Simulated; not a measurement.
Results of a calculation; reference values are marked as such.
Minus the highest occupied eigenvalue as an estimate of the ionisation energy, Nb20+ to Nb39+. The LB94 potential has the -1/r tail that LDA and GGA lack but no energy functional. Level of theory: scalar-relativistic Kohn-Sham, LB94 model potential, spin-polarised, spherical densities, finite nucleus; open shells are filled with parallel spins first (spin-orbit coupling, left out, can overturn this in heavy ions); Fermi nuclear charge, rms radius 4.324 fm (a radial shooting solver on a logarithmic mesh with Libxc functionals).

species  configuration     HOMO  -e(HOMO) (eV)  <r> (bohr)  IE, NIST (eV)       kind
Nb20+         [Ar] 3d3    3d up         869.96       0.368            877     theory
Nb21+         [Ar] 3d2    3d up         930.60       0.362            940     theory
Nb22+         [Ar] 3d1    3d up         992.56       0.355           1000     theory
Nb23+             [Ar]       3p         1179.3       0.391           1176  semi-emp.
Nb24+     [Ne] 3s2 3p5  3p down         1237.1       0.386           1231  semi-emp.
Nb25+     [Ne] 3s2 3p4  3p down         1295.6       0.382           1294  semi-emp.
Nb26+     [Ne] 3s2 3p3    3p up         1364.0       0.379           1368  semi-emp.
Nb27+     [Ne] 3s2 3p2    3p up         1424.6       0.375           1439  semi-emp.
Nb28+     [Ne] 3s2 3p1    3p up         1485.7       0.371           1488  semi-emp.
Nb29+         [Ne] 3s2       3s         1629.6       0.379           1626  semi-emp.
Nb30+         [Ne] 3s1    3s up         1693.2       0.376         1685.0  semi-emp.
Nb31+             [Ne]       2p         4023.9       0.135           4020  semi-emp.
Nb32+     [He] 2s2 2p5  2p down         4190.6       0.133           4187  semi-emp.
Nb33+     [He] 2s2 2p4  2p down         4357.4       0.132           4369  semi-emp.
Nb34+     [He] 2s2 2p3    2p up         4568.7       0.130           4540  semi-emp.
Nb35+     [He] 2s2 2p2    2p up         4744.4       0.129           4815  semi-emp.
Nb36+     [He] 2s2 2p1    2p up         4920.0       0.127           5011  semi-emp.
Nb37+         [He] 2s2       2s         5258.0       0.148           5265  semi-emp.
Nb38+         [He] 2s1    2s up         5423.7       0.146         5426.1     theory
Nb39+             [He]       1s          22597      0.0358        22648.0     theory

Reference values: NIST Atomic Spectra Database (exp. = measured, semi-emp. = semi-empirical, theory = theoretical value adopted there). Open shells are spherical and high-spin; term and fine-structure splittings are not resolved.

Cost: 20 timed runs behind this took 0.04 to 0.15 s of wall time each (median 0.11 s), on one thread (processor not recorded).
